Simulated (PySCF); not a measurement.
# Levels of Hs⁹⁷⁺ from EOM-EA-GCCSD

Reference: closed-shell Hs⁹⁸⁺, [Ne]; one electron is added. Calculated with PySCF 2.14, two-component X2C-1e with screened spin-orbit coupling, an uncontracted even-tempered set (16 s from 27 bohr⁻², ratio 2.6; 14 p from 35 bohr⁻², ratio 2.6; 6 d from 36 bohr⁻², ratio 2.8; 3 f from 730 bohr⁻², ratio 2.8); frozen 1s2; the 42 highest virtual spinors dropped; of the others 52 kept and the rest restored at second order. No Breit or QED terms. Binding energies in eV.

```csv
level,Koopmans,second order,EOM-CCSD
3s1/2,18459.2,18460.5,18460.5
3p1/2,18159.2,18160.6,18160.6
3p3/2,15645.2,15646.2,15646.2
3d3/2,15336.8,15337.7,15337.7
3d5/2,14859.4,14860.1,14860.1
```

Electric-dipole lines between these computed levels:

```json
{"lower": "3s1/2", "upper": "3p1/2", "ΔE (eV)": "299.84", "vacuum wavelength (nm)": "4.135"}
{"lower": "3s1/2", "upper": "3p3/2", "ΔE (eV)": "2814.3", "vacuum wavelength (nm)": "0.4406"}
{"lower": "3p1/2", "upper": "3d3/2", "ΔE (eV)": "2822.9", "vacuum wavelength (nm)": "0.4392"}
{"lower": "3p3/2", "upper": "3d3/2", "ΔE (eV)": "308.51", "vacuum wavelength (nm)": "4.019"}
{"lower": "3p3/2", "upper": "3d5/2", "ΔE (eV)": "786.15", "vacuum wavelength (nm)": "1.577"}
```

For comparison, the ionisation energy of Hs⁹⁷⁺ is 18400 ± 400 eV (theoretical estimate listed by NIST; NIST Atomic Spectra Database, ionization energies).

Only part of the computed levels is shown.
